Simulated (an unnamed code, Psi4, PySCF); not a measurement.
Atomisation energy: 12 cases among radicals of silicon compounds with O, N or halogens, in kcal/mol, species as SMILES. Conventions: open shells spin-unrestricted; 6-311+G** with 5d, 6d on Na to Ar in the unnamed code; non-relativistic; valence correlation only; atomisation electronic, to ground-state atoms; six Cartesian d functions in 6-31G* and its kin unless marked 5d; spin-orbit terms left out; no dispersion term unless named. CBS marks a two-point X^-3 extrapolation of the correlation energy; Hartree-Fock from the larger set (for Q and 5 zeta extrapolated as (X+1)exp(-9√X)). First-principles rows: single points at B3LYP-D3(BJ) geometries (unnamed code).

Coupled cluster (unnamed code) is a level with limits of its own, used here on species with T1 under 0.025 (0.045 for open shells) and stable references: (a) CCSD(T)/CBS(aug-cc-pV(T+d)Z,aug-cc-pV(Q+d)Z); (b) CCSD(T)/CBS(cc-pV(T+d)Z,cc-pV(Q+d)Z); (c) CCSD(T)/CBS(cc-pV(Q+d)Z,cc-pV(5+d)Z).

| species | atoms | coupled cluster | difference of wB97X-D/6-31G* (Psi4) | difference of PBE/def2-SVP (unnamed code) | difference of BLYP/6-31G* (unnamed code) | difference of M06-2X/6-311+G** (PySCF) | difference of B3PW91/6-31G* (5d) (PySCF) | difference of PBE/def2-TZVPD (unnamed code) | difference of B3LYP/def2-TZVPD (unnamed code) |
|---|---|---|---|---|---|---|---|---|---|
| [O][SiH](Cl)Cl | 5 | 372.9 (c) | -16.8 | -4.1 | -23.3 | -17.8 | -21.3 | 1.6 | -12.9 |
| [SiH](Cl)[SiH2]Cl | 7 | 474.1 (a) | -13.7 | -10.7 | -32.0 | -14.5 | -20.7 | -5.7 | -14.7 |
| F[SiH][SiH2]F | 7 | 553.0 (a) | -16.4 | -13.5 | -19.5 | -23.1 | -23.3 | -5.9 | -11.6 |
| [SiH3]O[Si](Cl)Cl | 8 | 640.0 (b) | -27.0 | -16.9 | -41.6 | -21.2 | -36.3 | -8.3 | -19.6 |
| N[Si](O)O | 8 | 709.6 (b) | -34.7 | -6.4 | -32.7 | -17.0 | -41.2 | 7.7 | -9.7 |
| [Si](O)(N)([O])O | 9 | 830.4 (b) | -35.8 | -1.1 | -27.6 | -23.9 | -43.4 | 14.1 | -10.2 |
| O[Si](N)N | 9 | 763.7 (b) | -31.8 | -3.1 | -30.5 | -14.0 | -37.7 | 10.8 | -5.4 |
| C[N][SiH3] | 9 | 691.5 (a) | -3.3 | 5.0 | -7.4 | -9.2 | -7.0 | 6.4 | 2.2 |
| [CH2][SiH2]O[SiH3] | 11 | 897.6 (b) | -20.2 | -20.6 | -35.8 | -20.2 | -30.1 | -13.7 | -11.7 |
| C[SiH2]O[SiH2] | 11 | 908.3 (b) | -18.6 | -15.4 | -33.0 | -17.2 | -27.5 | -9.7 | -11.6 |
| [CH2][Si](C)(O)O | 12 | 1114.3 (b) | -25.2 | -2.9 | -38.1 | -19.4 | -32.5 | 3.4 | -16.3 |
| F[Si]([CH2])(C)C | 13 | 1193.2 (b) | -7.0 | 5.7 | -24.0 | -16.9 | -11.5 | 5.2 | -11.9 |

```json
[
 {"level": "wB97X-D/6-31G* (Psi4)", "cases": "12", "mean signed difference": "-20.87", "mean absolute difference": "20.87", "median absolute difference": "19.40", "largest absolute difference": "35.8"},
 {"level": "PBE/def2-SVP (unnamed code)", "cases": "12", "mean signed difference": "-7.00", "mean absolute difference": "8.78", "median absolute difference": "6.05", "largest absolute difference": "20.6"},
 {"level": "BLYP/6-31G* (unnamed code)", "cases": "12", "mean signed difference": "-28.79", "mean absolute difference": "28.79", "median absolute difference": "31.25", "largest absolute difference": "41.6"},
 {"level": "M06-2X/6-311+G** (PySCF)", "cases": "12", "mean signed difference": "-17.87", "mean absolute difference": "17.87", "median absolute difference": "17.50", "largest absolute difference": "23.9"},
 {"level": "B3PW91/6-31G* (5d) (PySCF)", "cases": "12", "mean signed difference": "-27.71", "mean absolute difference": "27.71", "median absolute difference": "28.80", "largest absolute difference": "43.4"},
 {"level": "PBE/def2-TZVPD (unnamed code)", "cases": "12", "mean signed difference": "0.49", "mean absolute difference": "7.71", "median absolute difference": "7.05", "largest absolute difference": "14.1"},
 {"level": "B3LYP/def2-TZVPD (unnamed code)", "cases": "12", "mean signed difference": "-11.12", "mean absolute difference": "11.48", "median absolute difference": "11.65", "largest absolute difference": "19.6"}
]
```

wB97X-D/6-31G* lies above in 0 of 12 cases and within 2 kcal/mol in 0; mean signed difference -20.87 kcal/mol, mean absolute 20.87 kcal/mol (22.44 over the 8 cases of up to 9 atoms, 17.75 over the larger). These figures hold for the species listed.

How the rows were picked: cases drawn at random among the computed members of the class with clean coupled-cluster diagnostics. The batch they came from held 63 cases of this property in the class: 0 with a tabulated value, 60 with clean coupled cluster alone, 3 with neither, which enter no statistics. The levels are drawn from those run on every case listed, the commonest habits more often. No case is left out for the size of its miss. Left out are saddle points of the reference geometry, anions that the best level run finds unbound, excited spin states, species near biochemistry, 298 K rows of species without real B3LYP wavenumbers, cases with under five habitual levels, runs that failed or that the program found above a lower state of the same kind, table entries that another table contradicts, and a share of species set aside by lot.
